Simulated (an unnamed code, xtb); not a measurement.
C4H5ClOSi: which of two isomers lies lower

Structure X: `[SiH3]c1ccoc1Cl`, a singlet. Structure Y: `[SiH3]c1cocc1Cl`, a singlet. Both are isolated molecules in the gas phase, relaxed with B3LYP-D3(BJ)/def2-SVP.

Runs give these differences E(Y) − E(X): GFN2-xTB −0.93 kcal/mol; HF/STO-3G −0.71 kcal/mol (at GFN2-xTB geometries); r2SCAN-D4/def2-SVP 0.00 kcal/mol (at GFN2-xTB geometries).

Problem. Estimate which is lower in electronic energy at CCSD(T)/def2-SVP + ΔMP2/def2-TZVPP, and by roughly how much.

Solution. Too close to call at this level: CCSD(T)/def2-SVP + ΔMP2/def2-TZVPP gives E(Y) − E(X) = −0.24 kcal/mol.

Level by level:

| level | geometry | E(Y) − E(X) (kcal/mol) | departure from the last row (kcal/mol) | job, with rough time for the two |
| --- | --- | --- | --- | --- |
| GFN2-xTB | GFN2-xTB | −0.93 | −0.70 | optimisation |
| HF/STO-3G | GFN2-xTB | −0.71 | −0.47 | single point, 2.1 s |
| r2SCAN-D4/def2-SVP | GFN2-xTB | 0.00 | +0.24 | single point, 11 s |
| B3LYP-D3(BJ)/def2-SVP | B3LYP-D3(BJ)/def2-SVP | −0.44 | −0.21 | optimisation, 2 min |
| HF/def2-SVP | B3LYP-D3(BJ)/def2-SVP | −0.97 | −0.74 | part of the CCSD(T) run |
| MP2/def2-SVP | B3LYP-D3(BJ)/def2-SVP | +0.01 | +0.24 | part of the CCSD(T) run |
| CCSD(T)/def2-SVP | B3LYP-D3(BJ)/def2-SVP | −0.40 | −0.17 | single point |
| CCSD(T)/def2-SVP + ΔMP2/def2-TZVPP | B3LYP-D3(BJ)/def2-SVP | −0.24 |  | single point, 2.6 min |

As drawn, both hold the same kinds of bond in the same numbers.

The largest departure from CCSD(T)/def2-SVP + ΔMP2/def2-TZVPP is that of HF/def2-SVP, 0.74 kcal/mol. The last row adds to CCSD(T) the change of the MP2 difference between the two basis sets, here +0.17 kcal/mol.

With thermal terms from frequencies at re-optimised GFN2-xTB minima (ideal gas, soft modes damped towards free rotors, one conformer each, 298.15 K, 1 atm): on the last row, ΔE + ΔZPE = −0.17, ΔH = −0.22, ΔG = −0.14 kcal/mol.

The correlated steps freeze 15 core orbitals. Run with the unnamed code, xtb 6.7.1; the last row on 2 threads of Intel(R) Xeon(R) Processor @ 2.50GHz (Skylake/Cascade Lake) on a shared host.
